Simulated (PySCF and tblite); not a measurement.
Results of a calculation; reference values are marked as such.
5 regioisomers of C6H2BrF3O2:

| isomer | SMILES |
| --- | --- |
| A | [O:1]=[c:2]1[o:3][cH:4][c:5]([C:6]([F:7])([F:8])[F:9])[cH:10][c:11]1[Br:12] |
| B | [O:1]=[c:2]1[cH:3][cH:4][c:5]([Br:6])[c:7]([C:8]([F:9])([F:10])[F:11])[o:12]1 |
| C | [O:1]=[c:2]1[cH:3][c:4]([C:5]([F:6])([F:7])[F:8])[c:9]([Br:10])[cH:11][o:12]1 |
| D | [O:1]=[c:2]1[o:3][c:4]([Br:5])[cH:6][cH:7][c:8]1[C:9]([F:10])([F:11])[F:12] |
| E | [O:1]=[c:2]1[cH:3][c:4]([Br:5])[c:6]([C:7]([F:8])([F:9])[F:10])[cH:11][o:12]1 |

Protocol: conformer search, at most 4 conformers an isomer, GFN2-xTB geometries, energies PBE0/6-31G* (D3(BJ) added where defined), weights at 298.15 K with GFN2-xTB thermal terms. Programs: PySCF with density fitting and tblite.

Equilibrium rotational constants and dipole components of each isomer's leading conformer, in random order:

```csv
set,A (MHz),B (MHz),C (MHz),abs μa,abs μb,abs μc (D)
P,1306,360,297,2.26,0.88,0.00
Q,883,590,377,1.79,0.92,0.00
R,2015,297,271,2.74,4.17,0.00
S,913,595,384,2.08,2.92,0.01
T,842,614,378,1.39,0.53,0.00
```

(1) Match sets and isomers.

The whole study took 6.8 min on 1 thread of AMD EPYC, on a host shared with other jobs (rough), peak memory 1.1 GiB, launched as `OMP_NUM_THREADS=1 python ens_run.py task.json out`.

## Answers

(1) P is A (Cs), Q is C (Cs), R is D (Cs), S is B (Cs), T is E (Cs).
